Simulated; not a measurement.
Reaction (redistribution): `CN(C)B[SiH3]` + `N[AsH]O` → `O[AsH][SiH3]` + `CN(C)BN`

Isolated molecules relaxed with PBE0-D4/def2-TZVP; ΔE leaves out vibrations. CBS: MP2 limit from def2 TZ/QZ plus the TZ coupled-cluster correction, frozen cores. DFT in def2-TZVPP. B3LYP here is the variant with VWN-RPA as its local correlation; programs differ in this. For As outer-core shells are correlated without core-valence functions, which leaves a few kJ/mol of doubt a bond. Scalar relativity is left out up to krypton. Each species was taken in one conformer, which may not be the lowest.

`CN(C)B[SiH3]`:

```xyz
15

C    -1.021   -1.433    1.088
N    -0.281   -0.511    0.251
C     0.266   -1.159   -0.922
B    -0.134    0.830    0.569
Si    0.863    2.219   -0.499
H    -0.375   -2.251    1.427
H    -1.854   -1.877    0.532
H    -1.414   -0.909    1.957
H     0.815   -0.443   -1.530
H     0.944   -1.970   -0.633
H    -0.535   -1.596   -1.528
H    -0.657    1.199    1.586
H     1.509    1.750   -1.762
H    -0.062    3.329   -0.874
H     1.939    2.823    0.338
```

`N[AsH]O`:

```xyz
7

N     0.730   -0.944   -0.462
As    0.302    0.829   -0.360
O    -1.191    0.857    0.663
H     0.256   -1.433   -1.207
H     0.652   -1.466    0.401
H     1.192    1.062    0.853
H    -1.941    1.094    0.112
```

`O[AsH][SiH3]`:

Z-matrix (Å, degrees):
```
Si
As 1 2.373
H 1 1.485 2 111.5
H 1 1.485 2 108.8 3 -121.1
H 1 1.488 2 107.7 3 120.7
O 2 1.814 1 94.8 3 44.2
H 2 1.531 1 91.6 3 -52.6
H 6 0.961 2 107.7 1 145.3
```

`CN(C)BN`:

Z-matrix (Å, degrees):
```
C
N 1 1.437
H 1 1.098 2 111.3
H 1 1.090 2 111.4 3 120.0
H 1 1.098 2 111.4 3 -119.8
C 2 1.439 1 113.2 3 59.2
B 2 1.411 1 124.8 3 -121.1
H 6 1.099 2 111.4 1 -59.8
H 6 1.089 2 109.9 1 -179.9
H 6 1.099 2 111.5 1 60.0
N 7 1.411 2 124.4 1 0.0
H 7 1.200 2 117.8 1 180.0
H 11 1.004 7 125.6 2 -0.2
H 11 1.003 7 121.0 2 179.9
```

```
             level  ΔE (eV)
          B3LYP-D4    -1.26
           ωB97M-V    -1.25
            B2PLYP    -1.24
            r2SCAN    -1.26
              PBE0    -1.26
             B3LYP    -1.27
   CCSD/def2-TZVPP    -1.21
CCSD(T)/def2-TZVPP    -1.17
```

(1) What does CCSD(T)/CBS give? (Best estimate.)

Largest T1 diagnostic among the species: 0.013.

Answers

(1) The calculation gave: -1.21 eV. The listed levels differ from it by -0.05, -0.04, -0.03, -0.05, -0.05, -0.06, 0.00, 0.04 eV.

From PBE to PBE0 (25 % exact exchange), in def2-TZVPP and without D4, ΔE moves by −0.06 eV. In def2-TZVPP, CCSD(T) changes the Hartree–Fock value by +0.18 eV (the triples alone add +0.04 eV) and MP2 changes it by +0.15 eV.

CCSD(T)/CBS has its own doubt, a few kJ/mol and more with outer-core shells, so smaller differences from it don't rank the levels.

Wall-clock times of runs on species here (7 to 15 atoms): PBE0-D4/def2-TZVPP single point (4 runs), 2.4 to 3.5 s each; B3LYP-D4/def2-TZVPP single point (4 runs), 3.4 to 5 s each; B97M-V/def2-TZVPP single point (3 runs), 7.5 to 11 s each; PBE0-D4/def2-TZVP relaxation (4 runs), 21 to 41 s each; PBE0-D4/def2-TZVP vibrational analysis (3 runs), 77 s to 3 min each; CCSD(T)/def2-TZVPP single point (4 runs), 54 s to 5.9 min each. They ran on 2 to 4 threads of Arm Neoverse V1 or Intel Xeon Platinum 8581C (where recorded). Some hosts were shared, and the program was a development build.
